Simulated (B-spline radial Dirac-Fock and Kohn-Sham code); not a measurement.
Binding energies of Md³⁺ in different valence configurations

Method: Dirac-Fock energy differences between relaxed states, corrected for Breit and QED terms. Computed with a radial B-spline solver. Electron correlation is not included.

Reference: the tabulated ground configuration [Rn] 5f12, with 2p3/2 21393.4 eV, 3p3/2 5600.7 eV, 3d3/2 4929.7 eV, 3d5/2 4657.0 eV, 5p1/2 427.2 eV, 5d5/2 182.5 eV, Kα1 124166.0 eV, Kβ1 139958.7 eV, Lα1 16736.4 eV, Lβ2 20315.7 eV.

Shifts from the reference in eV.

| configuration | average energy | 2p3/2 | 3p3/2 | 3d3/2 | 3d5/2 | 5p1/2 | 5d5/2 | Kα1 | Kβ1 | Lα1 | Lβ2 |
| --- | --- | --- | --- | --- | --- | --- | --- | --- | --- | --- | --- |
| [Rn] 5f10 6d2 | +26.65 | +14.28 | +15.26 | +15.12 | +15.18 | +14.23 | +12.31 | -0.87 | -1.85 | -0.90 | -0.77 |
| [Rn] 5f11 7s1 | +11.33 | +9.46 | +9.88 | +9.81 | +9.84 | +9.37 | +8.48 | -0.57 | -1.00 | -0.38 | -0.29 |
| [Rn] 5f10 7s2 | +28.99 | +19.44 | +20.32 | +20.19 | +20.24 | +19.12 | +17.22 | -1.16 | -2.04 | -0.80 | -0.56 |
| [Rn] 5f11 6d1 | +11.38 | +7.04 | +7.51 | +7.44 | +7.47 | +7.05 | +6.14 | -0.42 | -0.89 | -0.43 | -0.38 |
| [Rn] 5f11 7p1 | +18.59 | +11.04 | +11.46 | +11.39 | +11.42 | +10.94 | +10.04 | -0.54 | -0.96 | -0.38 | -0.29 |
